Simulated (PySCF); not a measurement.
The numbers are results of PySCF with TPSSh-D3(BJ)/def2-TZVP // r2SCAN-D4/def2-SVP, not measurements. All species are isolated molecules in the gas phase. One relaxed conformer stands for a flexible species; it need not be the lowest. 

Reference species: [Ag(CO)(CN)] (neutral, multiplicity 1).

- HOMO = -7.67 eV
- charge on the central atom (Mulliken) = 0.11 e
- LUMO = -3.52 eV
- HOMO–LUMO gap = 4.16 eV

After one change: the HOMO goes up by 1.81 eV; the charge on the central atom (Mulliken) rises by 0.18 e; the LUMO goes up by 1.61 eV; the HOMO–LUMO gap drops by 0.20 eV.

Problem. Name the change that produced these shifts. The new species is one of these.
A. [Ag(CO)(H)]
B. [Ag(NH3)(H)]
C. [Ag(C2H4)(OH)]
D. [Ag(NH3)(CH3)]

Solution. C, [Ag(C2H4)(OH)]
